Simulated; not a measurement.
A set of 12 reactions (ligand exchange), with CCSD(T)/CBS values in kJ/mol:

| reaction | ΔE |
| --- | --- |
| `[CH3][Zn][O][Si](C)(C)C` + `S[Si](Cl)(Cl)Cl` → `[CH3][Zn][S][Si](Cl)(Cl)Cl` + `C[Si](C)(C)O` | -57.5 |
| `[MgH][SH]` + CH₃SH → `C[S][MgH]` + H₂S | 19.4 |
| `[OH][GeH2][CH2][SiH](O)F` + `N[SiH](O)F` → `[OH][GeH2][NH][SiH](O)F` + `C[SiH](O)F` | -16.3 |
| `OC([SiH3])([SiH3])S` + `[OH][Ga]([OH])[SH]` → `[OH][Ga]([SH])[O][SiH3]` + `OC([SiH3])S` | -93.7 |
| `O[B]([GeH3])CCl` + H₂Se → `[GeH3][SeH]` + `OBCCl` | -77.1 |
| `[CH3][GeH]([F])[F]` + CH₃SH → `C[S][GeH]([F])[F]` + CH₄ | -48.9 |
| `[BH2][GaH][CH3]` + `N=CO` → `BOC=N` + `[CH3][GaH2]` | -123.9 |
| `N[SiH2][Si](N)(Cl)Cl` + `N[SiH](F)S` → `N[SiH2]S[SiH](N)F` + `N[SiH](Cl)Cl` | -80.0 |
| `CC[SiH2][SbH2]` + `[OH][GaH2]` → `[GaH2][O][SbH2]` + `CC[SiH3]` | 35.0 |
| `CN(C)[SiH](O)O` + `S[SiH2]Cl` → `O[SiH](O)S[SiH2]Cl` + `CNC` | -2.1 |
| `CO[SiH2][BH][AlH2]` + `C/N=C/[SeH]` → `C/N=C\[Se][AlH2]` + `B[SiH2]OC` | -140.1 |
| `O=C[NH][GeH3]` + `O[SiH2]O` → `O[SiH2][O][GeH3]` + `NC=O` | -18.1 |

Program: an electronic-structure code. Geometries: PBE0-D4/def2-TZVP. ΔE: electronic, gas phase. CCSD(T)/CBS is the MP2 limit (def2-TZVPP, def2-QZVPP) plus CCSD(T) − MP2 in def2-TZVPP, frozen cores. This one scheme is used for every species. Double bonds are as drawn, so ΔE can hold a change between cis and trans. DFT in def2-TZVPP. B3LYP here is the variant with VWN-RPA as its local correlation; programs differ in this. def2 core potentials past Kr. For Ga, Ge, Mg, Sb, Se outer-core shells are correlated without core-valence functions, which leaves a few kJ/mol of doubt a bond. Scalar relativity is left out up to krypton. Each species was taken in one conformer, which may not be the lowest. Close contacts that the SMILES don't draw, and that count in the energies: Cl···Zn 2.90 Å in `[CH3][Zn][S][Si](Cl)(Cl)Cl`.

(1) Give the mean, mean absolute and largest difference (level minus CCSD(T)/CBS, kJ/mol) for: PBE-D4, PBE0-D4, ωB97X-V, ωB97M-V, PBE, r2SCAN, PBE0, B3LYP, HF/def2-TZVPP, MP2/def2-TZVPP, SCS-MP2/def2-TZVPP, CCSD/def2-TZVPP, HF/def2-QZVPP, MP2/def2-QZVPP. (Estimate.)

The largest T1 diagnostic in the set is 0.016, for `[GaH2][O][SbH2]` (customary mark 0.02).

CCSD(T)/CBS is a level of theory with its own doubt, and the functionals carry their triple-zeta basis error, so these figures describe this set and don't rank the functionals.

## Answers

(1) The program gave:
| level | mean | mean absolute | largest |
| --- | --- | --- | --- |
| PBE-D4 | 3.7 | 7.1 | 17.5 |
| PBE0-D4 | 1.6 | 5.7 | 11.6 |
| ωB97X-V | -0.3 | 3.1 | 9.1 |
| ωB97M-V | -1.2 | 2.6 | -6.1 |
| PBE | 3.8 | 6.3 | 17.0 |
| r2SCAN | -0.8 | 2.8 | -6.9 |
| PBE0 | 1.7 | 5.3 | 12.7 |
| B3LYP | -0.8 | 6.3 | 10.8 |
| HF/def2-TZVPP | -8.4 | 11.4 | -37.2 |
| MP2/def2-TZVPP | -2.0 | 3.3 | -8.5 |
| SCS-MP2/def2-TZVPP | -2.7 | 5.0 | 9.4 |
| CCSD/def2-TZVPP | 0.7 | 3.8 | 8.3 |
| HF/def2-QZVPP | -8.8 | 12.7 | -39.2 |
| MP2/def2-QZVPP | -2.6 | 3.2 | -10.0 |

Wall times of runs on species here (3 to 19 atoms): PBE-D4/def2-TZVPP single point (47 runs), 0.2 to 9.5 s each on 2 to 4 threads, plus one NVIDIA H100 GPU for 7 of the runs; B97M-V/def2-TZVPP single point (35 runs), 0.55 to 25 s each on 2 to 4 threads, plus one NVIDIA H100 GPU for 2 of the runs; MP2/def2-QZVPP single point (33 runs), 3.4 to 38 s each on 2 to 4 threads, plus one NVIDIA H100 GPU for 7 of the runs; PBE0-D4/def2-TZVP vibrational analysis (34 runs), 1.7 s to 3.2 min each on 2 to 4 threads, plus one NVIDIA H100 GPU for 3 of the runs. They ran on various AMD EPYC, Arm Neoverse and Intel Xeon processors (where recorded). Some hosts and some GPUs were shared, so the times are rough. The program was a development build.
